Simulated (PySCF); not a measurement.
Finite-field polarisability of Br⁺ (bromine, charge +1)

[Ar] 3d10 4s2 4p4, high-spin 3P determinant. Computed with PySCF 2.14 in aug-cc-pVTZ-PP with ECP10MDF (6s5p4d2f, 55 functions), with scalar relativity through the core potential. Frozen: 3s2 3p6 3d10. Energy changes in a uniform field (μhartree):

```csv
axis,F (au),HF,MP2,CCSD,CCSD(T)
x,0.0041,-101.360,-101.533,-101.290,-101.410
x,0.0082,-405.498,-406.196,-405.224,-405.706
y,0.0039,-97.589,-98.653,-98.490,-98.743
y,0.0078,-390.470,-394.736,-394.087,-395.098
```

By symmetry the remaining axis equals x.

Question: Derive α along x at CCSD(T) from the two fields.

Answer: With ΔE = −αF²/2 − γF⁴/24, α = −(16 ΔE(F) − ΔE(2F))/(6F²) = 12.06 bohr³.

Question: And the mean polarisability at each level?

Answer: The components xx, yy, zz at CCSD(T) are 12.06, 12.98, 12.06, the third axis being equal by symmetry to one of the two computed. Means: HF 12.32, MP2 12.38, CCSD 12.35, CCSD(T) 12.37 bohr³.
